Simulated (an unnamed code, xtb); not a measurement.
One start, two levels: ZrHCl3, start shape: trigonal monopyramidal, Cl at the apex.

```xyz
5

Zr    -0.0494    -0.4248    -0.3566
Cl     0.7841     1.3419     1.5030
Cl    -0.1917     1.5593    -2.1778
Cl    -2.1961    -1.0145     1.1657
H      1.6530    -1.4619    -0.1343
```
Charge 0, spin multiplicity 1.

With GFN2-xTB (xtb 6.7.1) the first stationary point (minimum) lies 2.30 eV below the start; the intended bonds are there, in a shape that is four-coordinate with largest angles of 117° and 117°; point group C3v.

What does PBE-D3(BJ)/def2-TZVP with def2 ECPs, restricted (unnamed code) give from the same start?

The same connectivity: the first stationary point (minimum) lies 2.90 eV below the start; the intended bonds are there, in a shape that is tetrahedral; point group C3v.
Bonds (Å): Zr1–Cl2 2.328, Zr1–Cl3 2.328, Zr1–Cl4 2.328, Zr1–H5 1.838; angles (°): Cl2–Zr1–Cl3 113.5, Cl2–Zr1–Cl4 113.5, Cl2–Zr1–H5 105.0, Cl3–Zr1–Cl4 113.5, Cl3–Zr1–H5 105.0, Cl4–Zr1–H5 105.0.  Bonds are judged by distance (1.2 times the sum of covalent radii, 1.32 for bridging hydrogen, 1.5 where pieces are held stiffly; atoms across a flat four-ring of two O, N, S or halogen bridges, and doubly bridged s-block atoms, are not joined).
